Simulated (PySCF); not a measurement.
## Finite-field polarisability of Si²⁺ (silicon, charge +2)

[Ne] 3s2, closed-shell 1S. Computed with PySCF 2.14 in ANO-RCC-VTZP (5s4p2d1f, 34 functions), with the spin-free X2C one-electron Hamiltonian (Gaussian nucleus). Frozen: [Ne]. Energy changes in a uniform field (μhartree):

| axis | F (au) | HF | MP2 | CCSD | CCSD(T) |
| --- | --- | --- | --- | --- | --- |
| x | 0.004 | -99.576 | -96.865 | -95.590 | -95.590 |
| x | 0.008 | -398.319 | -387.476 | -382.381 | -382.381 |

(1) Derive α along x at CCSD(T) from the two fields.

(2) And the mean polarisability at each level?

The basis has no added diffuse functions, which lowers α.

## Answers

(1) With ΔE = −αF²/2 − γF⁴/24, α = −(16 ΔE(F) − ΔE(2F))/(6F²) = 11.95 bohr³.

(2) HF 12.45, MP2 12.11, CCSD 11.95, CCSD(T) 11.95 bohr³.
